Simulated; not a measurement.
Reaction (cleavage of the B–Si bond): `SB[SiH2][SeH]` + `CCO` → `CCOBS` + `[SiH3][SeH]`

Gas-phase electronic energies from the program, PBE0-D4/def2-TZVP geometries. CCSD(T)/CBS adds triple-zeta CCSD(T) − MP2 to the extrapolated MP2 energy (def2 sets, frozen cores). For Se outer-core shells are correlated without core-valence functions, which leaves a few kJ/mol of doubt a bond. Scalar relativity is left out up to krypton. One conformer a species, not always the lowest.

`SB[SiH2][SeH]`:

Cartesian coordinates in Å:
```
S -1.645 0.315 -1.206
B -0.877 0.570 0.357
Si 1.033 -0.007 0.583
Se 1.911 -1.004 -1.282
H -2.870 0.806 -0.936
H -1.491 1.072 1.249
H 1.165 -0.897 1.770
H 1.914 1.174 0.798
H 0.858 -2.028 -1.332
```

`CCO`:

Z-matrix (Å, degrees):
```
C
C 1 1.513
H 1 1.092 2 110.6
H 1 1.093 2 110.8 3 120.4
H 1 1.095 2 111.1 3 -120.1
O 2 1.413 1 112.9 3 56.8
H 2 1.099 1 110.2 3 -178.8
H 2 1.093 1 110.3 3 -60.9
H 6 0.961 2 108.2 1 58.8
```

`CCOBS`:

Cartesian coordinates in Å:
```
C 0.749 -1.680 0.239
C 0.466 -0.327 0.842
O -0.732 0.213 0.304
B -0.726 1.293 -0.493
S -2.318 1.856 -1.140
H 0.920 -1.598 -0.837
H 1.640 -2.118 0.697
H -0.091 -2.357 0.402
H 0.322 -0.409 1.923
H 1.296 0.365 0.661
H 0.288 1.870 -0.772
H -1.815 2.892 -1.826
```

`[SiH3][SeH]`:

Z-matrix (Å, degrees):
```
Si
Se 1 2.279
H 1 1.484 2 111.4
H 1 1.484 2 111.5 3 -122.1
H 1 1.483 2 104.9 3 119.0
H 2 1.469 1 93.0 3 60.4
```

```tsv
species	CCSD(T)/CBS(def2) energy (Eh)
`SB[SiH2][SeH]`	-3115.39774
`CCO`	-154.88256
`CCOBS`	-578.12989
`[SiH3][SeH]`	-2692.20088
```

(1) Work out ΔE.

Largest T1 diagnostic among the species: 0.013.

Results:

(1) ΔE = (-578.12989) + (-2692.20088) − (-3115.39774) − (-154.88256) = -0.05047 Eh = -132.5 kJ/mol.

From PBE to PBE0 (25 % exact exchange), in def2-TZVPP and without D4, ΔE moves by −3.7 kJ/mol. In def2-TZVPP, CCSD(T) changes the Hartree–Fock value by +22.0 kJ/mol (the triples alone add +2.7 kJ/mol) and MP2 changes it by +18.6 kJ/mol.

Wall-clock times of runs on species here (6 to 12 atoms): PBE0-D4/def2-TZVPP single point (4 runs), 1.4 to 3.1 s each; PBE0-D4/def2-TZVP relaxation (4 runs), 6.5 to 26 s each; CCSD(T)/def2-TZVPP single point (4 runs), 10 s to 3.1 min each; PBE0-D4/def2-TZVP vibrational analysis (3 runs), 33 s to 1.9 min each. They ran on 2 to 4 threads of Arm Neoverse V1 or Intel Xeon Platinum 8375C (where recorded). Some hosts were shared with other jobs. The program was a development build.
